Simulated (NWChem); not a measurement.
System: AlH2OClF2; SMILES of its parts O.[F][Al]([Cl])[F]

```xyz
7

Al     0.0832    -0.1871     0.1637
F      1.6487    -0.7755    -0.0467
F     -0.9729    -1.1524     1.0548
Cl    -0.2036     1.8961     0.1952
O     -0.5437    -0.9023    -1.5736
H     -1.2089    -1.5875    -1.3470
H      0.2266    -1.3809    -1.9492
```
Atoms are numbered in this order, from 1.

Computed with NWChem. Pople sets run with spherical d functions. All runs use the structure optimised with PBE-D3(BJ)/def2-SVP. Atomic charges in e: unrestrained fits to the electrostatic potential beside Mulliken populations; buried atoms are poorly determined by the fit.

Task: Estimate the computed values for Hartree-Fock/6-31G*. Quantities: ESP Al1; Mulliken Al1; ESP F2; Mulliken F2; ESP F3; Mulliken F3; ESP Cl4; Mulliken Cl4; ESP O5; Mulliken O5; relative RMS misfit of the potential (%).

Result: 
| Property | Result |
|---|---|
| ESP Al1 | 1.26 |
| Mulliken Al1 | 1.42 |
| ESP F2 | -0.53 |
| Mulliken F2 | -0.61 |
| ESP F3 | -0.53 |
| Mulliken F3 | -0.61 |
| ESP Cl4 | -0.41 |
| Mulliken Cl4 | -0.37 |
| ESP O5 | -0.74 |
| Mulliken O5 | -0.91 |
| relative RMS misfit of the potential (%) | 12 |
